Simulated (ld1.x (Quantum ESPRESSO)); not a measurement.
**Scattering properties, PAW potential for Dy**

* Element: Dy
* Generator: ld1.x (Quantum ESPRESSO) 7.5
* Type: PAW
* Functional: LDA (PZ)
* Relativity: scalar-relativistic
* Frozen core: [Kr] 4d10
* Valence charge: 20
* Reference configuration: 4f10 5s2 5p6 5d0 6s1 6p0 (charge +1)
* Partial waves: 5s (bound): rcut 1.65, rcutus 1.95 bohr; 6s (bound): rcut 1.65, rcutus 1.95 bohr; 5p (bound): rcut 2.00, rcutus 2.30 bohr; 6p (bound, empty): rcut 2.00, rcutus 2.30 bohr; 5d (bound, empty): rcut 2.75, rcutus 3.10 bohr; 5d channel at 0.95 Ry: rcut 2.75, rcutus 3.10 bohr; 4f (bound): rcut 1.30, rcutus 1.45 bohr; 4f channel at -0.25 Ry: rcut 1.30, rcutus 1.45 bohr
* Local potential: all-electron potential smoothed inside 2.75 bohr (lloc = -2)
* Core correction: Bessel-smoothed model core, default radius (core density twice the valence density)
* Augmentation charge: BG, radius 1.00 bohr

The phase is arctan(r·u′/u) with u = r·R(r), unwrapped; energies in Ry, scanned from -6 to 5 Ry. A pole is an energy at which the radial function vanishes at the test radius. The pseudo phase is shifted by a multiple of π to meet the all-electron one at the reference energy, and phase errors are pseudo minus all-electron; the curves can meet again beyond the range given. Levels narrower than the energy grid can be missing from the lists of poles.

```csv
channel,radius (bohr),reference energy (Ry),"poles, all-electron","poles, pseudo",unbroken range about the reference energy with phases within 0.05 rad,phase error 1 Ry above the reference energy (rad)
s,3.33,-0.67,"-4.08, 0.84","-4.08, 0.84",below 3.2,-0.000
p,3.33,-0.41,"-2.30, 1.91","-2.30, 1.91",below 4.3,-0.000
d,3.33,-0.52,"-0.07, 3.86","-0.07, 3.72",the whole range,-0.000
f,3.33,-0.72,"-0.70, 2.25","-0.70, 2.31",below 3.4,+0.000
```

Phases in the s channel:

```
E (Ry)  all-electron  pseudo
 -6.00         1.434   1.434
 -5.74         1.430   1.430
 -5.48         1.426   1.426
 -5.22         1.421   1.421
 -4.96         1.415   1.415
 -4.70         1.408   1.408
 -4.44         1.397   1.397
 -4.18         1.358   1.358
 -3.92        -1.730  -1.730
 -3.66        -1.750  -1.750
 -3.40        -1.763  -1.763
 -3.14        -1.777  -1.777
 -2.88        -1.792  -1.792
 -2.62        -1.811  -1.811
 -2.36        -1.834  -1.834
 -2.10        -1.865  -1.865
 -1.84        -1.908  -1.908
 -1.58        -1.973  -1.973
 -1.32        -2.081  -2.081
 -1.06        -2.299  -2.299
 -0.80        -2.833  -2.833
 -0.54        -3.750  -3.750
 -0.28        -4.262  -4.262
 -0.02        -4.474  -4.474
  0.24        -4.583  -4.583
  0.50        -4.651  -4.651
  0.76        -4.699  -4.699
  1.02        -4.738  -4.738
  1.28        -4.772  -4.772
  1.54        -4.804  -4.805
  1.80        -4.839  -4.840
  2.06        -4.878  -4.879
  2.32        -4.928  -4.930
  2.58        -4.998  -5.003
  2.84        -5.113  -5.122
  3.10        -5.339  -5.365
  3.36        -5.889  -5.968
  3.62        -6.805  -6.885
  3.88        -7.303  -7.340
  4.14        -7.508  -7.529
  4.40        -7.613  -7.628
  4.66        -7.677  -7.688
  4.92        -7.720  -7.729
```

Timing: the run behind this took 1.7 s on one thread (processor not recorded).
